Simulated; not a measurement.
Reaction (formal exchange of groups at a C–C bond): `N#CCOCF` + `BCl` → `N#CBCl` + `COCF`

Program: an electronic-structure code. Geometries: PBE0-D4/def2-TZVP. ΔE: electronic, gas phase. CCSD(T)/CBS is the MP2 limit (def2-TZVPP, def2-QZVPP) plus CCSD(T) − MP2 in def2-TZVPP, frozen cores. This one scheme is used for every species. Functionals use def2-TZVPP. B3LYP here is the variant with VWN-RPA as its local correlation; programs differ in this. Each species was taken in one conformer, which may not be the lowest.

`N#CCOCF`:

Cartesian coordinates in Å:
```
N 2.203 -2.357 -0.078
C 1.553 -1.419 0.049
C 0.764 -0.207 0.224
O -0.562 -0.456 -0.185
C -1.323 0.681 -0.282
F -1.537 1.237 0.959
H 1.216 0.595 -0.376
H 0.805 0.092 1.277
H -2.286 0.384 -0.697
H -0.832 1.451 -0.892
```

`BCl`:

Z-matrix (Å, degrees):
```
B
Cl 1 1.733
H 1 1.190 2 118.1
H 1 1.190 2 118.1 3 180.0
```

`N#CBCl`:

```xyz
5

N    -1.670   -1.203   -0.551
C    -0.748   -0.568   -0.280
B     0.494    0.259    0.051
Cl    0.437    1.371    1.367
H     1.487    0.141   -0.586
```

`COCF`:

Z-matrix (Å, degrees):
```
C
O 1 1.414
H 1 1.097 2 110.8
H 1 1.089 2 107.0 3 118.9
H 1 1.093 2 111.3 3 -121.6
C 2 1.362 1 114.0 3 55.1
F 6 1.383 2 111.4 1 70.0
H 6 1.099 2 112.1 1 -48.8
H 6 1.091 2 107.6 1 -172.1
```

```tsv
level	ΔE (kcal/mol)	difference from CCSD(T)/CBS
PBE-D4	-16.9	-0.5
r2SCAN-D4	-17.1	-0.7
PBE0-D4	-16.1	0.3
B3LYP-D4	-16.9	-0.5
r2SCAN	-17.2	-0.8
PBE0	-16.1	0.3
B3LYP	-16.9	-0.5
HF/def2-TZVPP	-14.7	1.7
SCS-MP2/def2-TZVPP	-16.3	0.1
CCSD/def2-TZVPP	-15.8	0.6
CCSD(T)/def2-TZVPP	-16.2	0.2
HF/def2-QZVPP	-14.7	1.7
MP2/def2-QZVPP	-16.8	-0.4
HF/CBS(def2)	-14.7	1.7
MP2/CBS(def2)	-16.9	-0.5
CCSD/CBS(def2)	-16.0	0.4
CCSD(T)/CBS	-16.4	0
```

Largest T1 diagnostic among the species: 0.014.

In def2-TZVPP, CCSD(T) changes the Hartree–Fock value by −1.5 kcal/mol (the triples alone add −0.3 kcal/mol) and MP2 changes it by −2.0 kcal/mol. From PBE to PBE0 (25 % exact exchange), in def2-TZVPP and without D4, ΔE moves by +0.8 kcal/mol.

CCSD(T)/CBS has its own doubt, a few kJ/mol and more with outer-core shells, so smaller differences from it don't rank the levels.

Wall-clock times of runs on species here (4 to 10 atoms): PBE-D4/def2-TZVPP single point (4 runs), 0.6 to 1.9 s each; B3LYP-D4/def2-TZVPP single point (4 runs), 0.7 to 3 s each; r2SCAN-D4/def2-TZVPP single point (4 runs), 1.1 to 3.5 s each; MP2/def2-QZVPP single point (3 runs), 5 to 17 s each; PBE0-D4/def2-TZVP relaxation (4 runs), 3.1 to 20 s each; PBE0-D4/def2-TZVP vibrational analysis (3 runs), 3.1 to 52 s each. They ran on 2 to 4 threads of Arm Neoverse V1 or Arm Neoverse V2 (where recorded). Some hosts were shared, and the program was a development build.
